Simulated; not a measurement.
Values are calculated unless marked as measured or tabulated.
Task: The mean radii <r> (bohr) of the occupied orbitals of an atom or ion are listed with their occupations. Code: a radial shooting solver on a logarithmic mesh with Libxc functionals. Model: Dirac Kohn-Sham, PBEsol, spin-unpolarised, spherical densities, point nucleus.

| orbital | occ. | <r> |
|---|---|---|
| 1s1/2 | 2 | 0.01479 |
| 2s1/2 | 2 | 0.06145 |
| 2p1/2 | 2 | 0.05011 |
| 2p3/2 | 4 | 0.05967 |
| 3s1/2 | 2 | 0.1598 |
| 3p1/2 | 2 | 0.1506 |
| 3p3/2 | 4 | 0.1679 |
| 3d3/2 | 4 | 0.1452 |
| 3d5/2 | 6 | 0.1504 |
| 4s1/2 | 2 | 0.3495 |
| 4p1/2 | 2 | 0.3490 |
| 4p3/2 | 4 | 0.3843 |
| 4d3/2 | 4 | 0.3838 |
| 4d5/2 | 6 | 0.3946 |
| 4f5/2 | 6 | 0.3908 |
| 4f7/2 | 8 | 0.3963 |
| 5s1/2 | 2 | 0.7313 |
| 5p1/2 | 2 | 0.7615 |
| 5p3/2 | 4 | 0.8292 |
| 5d3/2 | 2 | 0.9123 |
| 5d5/2 | 3 | 0.9326 |

Name the element and its charge. Open shells, if any, are shared by 2j + 1.

Result: Z = 87, francium, charge +14: Fr14+ in [Xe] 4f14 5d5. The 1s radius gives Z: for a bare nucleus <r> = (2 gamma + 1)/(2Z) with gamma = sqrt(1 - (Z/c)^2), 0.01463 bohr for Z = 87, and screening makes it slightly larger (0.01479 here). The occupations add up to 73, and the charge is Z minus that.

Time and hardware: the calculation behind this took 5.8 s on one thread (processor not recorded).
